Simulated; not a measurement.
Consider the redistribution: `[F][SnH]([F])[O]C(F)(F)F` + `O=C=[N][SnH3]` → `O=C=[N][SnH]([F])[F]` + `FC(F)(F)[O][SnH3]`.

Program: an electronic-structure code. Geometries: PBE0-D4/def2-TZVP. ΔE: electronic, gas phase. CBS: MP2 limit from def2 TZ/QZ plus the TZ coupled-cluster correction, frozen cores. Functionals use def2-TZVPP. B3LYP here is the variant with VWN-RPA as its local correlation; programs differ in this. Elements past krypton have def2 core potentials. For Sn outer-core shells are correlated without core-valence functions, which leaves a few kJ/mol of doubt a bond. Each species was taken in one conformer, which may not be the lowest.

Q: Is it downhill or uphill in electronic energy at CCSD(T)/CBS, and by how much? (Best estimate.)

A: The calculation gave: Downhill: ΔE = -12.2 kJ/mol.

Q: What do these levels give: B3LYP-D4, B3LYP, MP2/def2-TZVPP, CCSD(T)/def2-TZVPP, SCS-MP2/def2-QZVPP, HF/CBS(def2)? (Best estimate.)

A: Computed: B3LYP-D4 -14.2, B3LYP -14.5, MP2/def2-TZVPP -11.8, CCSD(T)/def2-TZVPP -11.3, SCS-MP2/def2-QZVPP -11.8, HF/CBS(def2) -10.9 kJ/mol.

Largest T1 diagnostic among the species: 0.016.

Wall-clock times of runs on species here: PBE0-D4/def2-TZVP vibrational analysis (3 runs), 49 s to 2.8 min each. They ran on 2 to 4 threads of various AMD EPYC and Arm Neoverse processors, plus one NVIDIA H100 GPU for one of the runs. Shared hosts and GPUs; development build.
